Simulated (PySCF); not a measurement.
Substituent effects on chemical shifts

Parent skeleton `[CH:1]#[C:2][SiH2:3][CH:4]=[CH:5][S:6][CH3:7]`; one hydrogen on atom 4 is replaced by X. Hydrogens on one atom are averaged.

- GIAO PBE0/pcSseg-1 shieldings
- structure optimised with GFN2-xTB
- code: PySCF 2.14
- non-relativistic Hamiltonian, one averaged value for each set of equivalent atoms, no solvent model, single conformer

References, each an isolated molecule treated in the same way: ¹³C and ²⁹Si and ¹H vs TMS; CS2 for ³³S.

Parent (X = H): C1 104.1, C2 87.1, Si3 -70.9, C4 114.3, C5 155.0, S6 55.9, C7 17.2, H(C1) 1.95, H(Si3) 4.68 ppm. Effects are Δδ = δ(X) − δ(H), positive for deshielding.

**Question.** Give Δδ (ppm) for X = ethynyl, CH2OH, COCH3, C2H5, CH3, vinyl, C(S)CH3, CHCl2, CH2CN.

**Answer.** 
```
      X                     SMILES    C1    C2    Si3     C4     C5     S6    C7  H(C1)  H(Si3)
ethynyl      C#C[SiH2]/C(C#C)=C\SC  -0.2  -2.1   -2.3   -1.9  +14.7  -10.2  +5.2  -0.07   +0.07
  CH2OH       C#C[SiH2]/C(=C/SC)CO  +0.3  +0.6   -6.3  +22.3   -7.4  -29.7  +4.7  -0.05   +0.15
  COCH3   C#C[SiH2]/C(=C/SC)C(C)=O  -0.6  +3.4   -8.3  +23.5   +9.5  +18.4  +6.1  -0.07   -0.01
   C2H5       C#C[SiH2]/C(=C\SC)CC  +0.5  -0.6   -6.7  +21.7   -5.7  -46.0  +4.9  -0.06   +0.13
    CH3        C#C[SiH2]/C(C)=C\SC  +1.2  -0.7   -5.8  +14.2   -5.5  -45.8  +4.8  -0.02   +0.08
  vinyl      C#C[SiH2]/C(C=C)=C/SC  +0.9  -0.4   +1.7  +17.4   -0.7  -21.7  +4.3  +0.03   -0.02
C(S)CH3   C#C[SiH2]/C(=C/SC)C(C)=S  -1.8  +4.8  -20.4  +30.6   +7.2  +49.4  +6.5  -0.10   +0.20
  CHCl2  C#C[SiH2]/C(=C\SC)C(Cl)Cl  -0.3  -1.1  -11.1  +22.6   -0.9  -36.9  +5.1  -0.07   +0.27
  CH2CN     C#C[SiH2]/C(=C/SC)CC#N  +2.5  -2.2   +2.0   +7.7   +2.4  -22.5  +3.8  +0.09   +0.19
```

**Question.** Which position responds most, and to which substituents?

**Answer.** S6: from -46.0 ppm with C2H5 to +49.4 ppm with C(S)CH3.

Cost: 10 timed runs behind this (PBE0/pcSseg-1 NMR shielding; inputs of 15 to 21 atoms) needed 29 to 85 s of wall time each (median 50 s), on one thread of Arm Neoverse V2. The hosts were shared, so the times are rough.
